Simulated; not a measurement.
A set of 12 reactions (redistribution), with CCSD(T)/CBS values in kJ/mol:

```json
{"reaction": "`[CH3][In]([OH])[OH]` + `[Cl][Ga]([Cl])[Br]` → `[CH3][In]([OH])[Br]` + `[OH][Ga]([Cl])[Cl]`", "ΔE": "-47.6"}
{"reaction": "`C[SiH]([SiH3])[SbH2]` + `C/C(O)=N\\[SiH3]` → `C/C(O)=[N]\\[SbH2]` + `C[SiH]([SiH3])[SiH3]`", "ΔE": "102.0"}
{"reaction": "`CN[SiH2]O` + `[AlH2][O][SiH2]S` → `O[SiH2]O[SiH2]S` + `C[NH][AlH2]`", "ΔE": "0.9"}
{"reaction": "`C[C@H]1N[Si@H]1C` + `OC(F)[SiH3]` → `CC1N[SiH2]1` + `C[SiH2]C(O)F`", "ΔE": "2.1"}
{"reaction": "`OB1CC1` + `B[SiH2]N[SiH3]` → `BB1CC1` + `O[SiH2]N[SiH3]`", "ΔE": "-37.7"}
{"reaction": "`CCC[BH][AlH2]` + `[SbH3]` → `[BH2][AlH2]` + `CC[CH2][SbH2]`", "ΔE": "22.6"}
{"reaction": "`F[SiH](Cl)[O][GeH3]` + `NCS[SiH3]` → `NC[S][GeH3]` + `F[SiH](Cl)O[SiH3]`", "ΔE": "-62.9"}
{"reaction": "`C[SiH](O)[Si](O)(F)F` + `CO[SiH](O)F` → `C[Si@H](O)O[Si@@H](O)F` + `C[Si](O)(F)F`", "ΔE": "-272.1"}
{"reaction": "`C[O][Al]([F])[Br]` + `[OH][In]([SH])[Cl]` → `C[O][Al]([F])[Cl]` + `[OH][In]([SH])[Br]`", "ΔE": "-19.5"}
{"reaction": "`[SiH3]B(Cl)Cl` + `C=CC[SiH](F)F` → `C=CCB(Cl)Cl` + `F[SiH](F)[SiH3]`", "ΔE": "-2.1"}
{"reaction": "`N[SiH](O)[SbH2]` + `F[SiH2]CS` → `SC[SiH2][SbH2]` + `N[SiH](O)F`", "ΔE": "-40.2"}
{"reaction": "`C[SiH](S)CF` + `OBC(F)S` → `FC[SiH](F)S` + `CC(S)BO`", "ΔE": "-174.4"}
```

Calculated with an electronic-structure code (gas phase, PBE0-D4/def2-TZVP geometries, no zero-point term in ΔE). CBS: MP2 limit from def2 TZ/QZ plus the TZ coupled-cluster correction, frozen cores. This one scheme is used for every species. Double bonds are as drawn, so ΔE can hold a change between cis and trans. Functionals use def2-TZVPP. B3LYP here is the variant with VWN-RPA as its local correlation; programs differ in this. def2 core potentials past Kr. For Br, Ga, Ge, In, Sb outer-core shells are correlated without core-valence functions, which leaves a few kJ/mol of doubt a bond. Scalar relativity is left out up to krypton. One conformer a species, not always the lowest.

Give the mean, mean absolute and largest difference (level minus CCSD(T)/CBS, kJ/mol) for: PBE-D4, PBE0-D4, ωB97X-V, ωB97M-V, PBE, PBE0, B3LYP, HF/def2-TZVPP, MP2/def2-TZVPP, CCSD/def2-TZVPP, HF/def2-QZVPP, MP2/def2-QZVPP, SCS-MP2/def2-QZVPP, MP2/CBS(def2). (Estimate.)

Computed: 
```tsv
level	mean	mean absolute	largest
PBE-D4	5.3	8.2	32.0
PBE0-D4	3.8	5.2	18.5
ωB97X-V	3.1	4.6	12.6
ωB97M-V	2.3	2.8	12.0
PBE	5.8	8.3	33.7
PBE0	4.2	5.5	19.9
B3LYP	3.3	4.5	16.3
HF/def2-TZVPP	0.8	4.5	15.7
MP2/def2-TZVPP	-1.6	2.7	-10.0
CCSD/def2-TZVPP	0.4	1.5	5.7
HF/def2-QZVPP	0.4	4.3	14.8
MP2/def2-QZVPP	-2.0	3.4	-11.2
SCS-MP2/def2-QZVPP	-1.0	2.0	-6.1
MP2/CBS(def2)	-2.0	3.7	-11.3
```

The largest T1 diagnostic in the set is 0.016, for `[CH3][In]([OH])[OH]` (customary mark 0.02).

CCSD(T)/CBS is a level of theory with its own doubt, and the functionals carry their triple-zeta basis error, so these figures describe this set and don't rank the functionals.

Wall times of runs on species here (4 to 15 atoms): PBE-D4/def2-TZVPP single point (48 runs), 0.4 to 8.5 s each on 2 to 4 threads, plus one NVIDIA H100 GPU for 2 of the runs; B97M-V/def2-TZVPP single point (37 runs), 1.9 to 75 s each on 2 to 4 threads; MP2/def2-QZVPP single point (43 runs), 5 to 54 s each on 2 to 4 threads, plus one NVIDIA H100 GPU for 3 of the runs; PBE0-D4/def2-TZVP vibrational analysis (37 runs), 3.5 s to 7.9 min each on 2 to 4 threads, plus one NVIDIA H100 GPU for one of the runs. They ran on various AMD EPYC, Arm Neoverse and Intel Xeon processors (where recorded). Some hosts and some GPUs were shared, so the times are rough. The program was a development build.
